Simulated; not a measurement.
Trial structure: CH2N (intended: SMILES C=[N]), positions of C1 and N2 exchanged.

```xyz
4

C      1.1903    -0.2441     0.0266
N      0.0012    -0.0005    -0.0021
H     -0.7798    -0.7709    -0.0227
H     -0.4117     1.0156    -0.0018
```
Charge 0, spin multiplicity 2.

Task: Does this structure survive relaxation with Hartree-Fock/def2-TZVP, unrestricted, and what comes out?

Result: After 6 energy evaluations the energy has fallen by 11.2 kcal/mol and it keeps the bonding that the shown geometry already has, which is not the intended one. The end point (C2v): minimum.

Final geometry:
```xyz
4

C      1.2068    -0.2481     0.0245
N     -0.0539     0.0111    -0.0011
H     -0.7468    -0.7110    -0.0214
H     -0.4061     0.9481    -0.0020
```

Another start of this set ends 30.6 kcal/mol lower at this level (the intended structure, SMILES C=[N]; C2v). At the end point <S²> = 0.77. Bonds are judged by distance (1.2 times the sum of covalent radii, 1.32 for bridging hydrogen, 1.5 where pieces are held stiffly; atoms across a flat four-ring of two O, N, S or halogen bridges, and doubly bridged s-block atoms, are not joined).
